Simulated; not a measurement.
Reactions of C₂H₆AuN, SMILES `C[N](C)[Au]`.

Computed with an electronic-structure code on PBE0-D4/def2-TZVP structures; ΔE is electronic, products minus reactants. CCSD(T)/CBS is the MP2 limit (def2-TZVPP, def2-QZVPP) plus CCSD(T) − MP2 in def2-TZVPP, frozen cores. This one scheme is used for every species. def2 core potentials past Kr. For Au, Ge outer-core shells are correlated without core-valence functions, which leaves a few kJ/mol of doubt a bond. Scalar relativity is left out up to krypton. One conformer a species, not always the lowest.

Order these by ΔE at CCSD(T)/CBS, lowest first. (Best estimate.)
A. `C[N](C)[Au]` + `[F][Ge][Cl]` → `[Cl][Au]` + `C[N](C)[Ge][F]`
B. `C[N](C)[Au]` + H–F → `[F][Au]` + `CNC`
C. `C[N](C)[Au]` + `[CH3][Zn][F]` → `[F][Au]` + `[CH3][Zn][N](C)C`
D. `C[N](C)[Au]` + HCl → `[Cl][Au]` + `CNC`

D (-86.7 kJ/mol), A (-54.4 kJ/mol), B (+56.9 kJ/mol), C (+135.3 kJ/mol).

Largest T1 diagnostic: 0.030, for `[F][Au]`, so its coupled-cluster energy is less sure.

Wall-clock times of runs on species here: PBE0-D4/def2-TZVP vibrational analysis (10 runs), 1.2 s to 2.3 min each. They ran on 2 to 4 threads of various AMD EPYC, Arm Neoverse and Intel Xeon processors (where recorded), plus one NVIDIA H100 GPU for one of the runs. Some shared hosts and GPUs; development build.
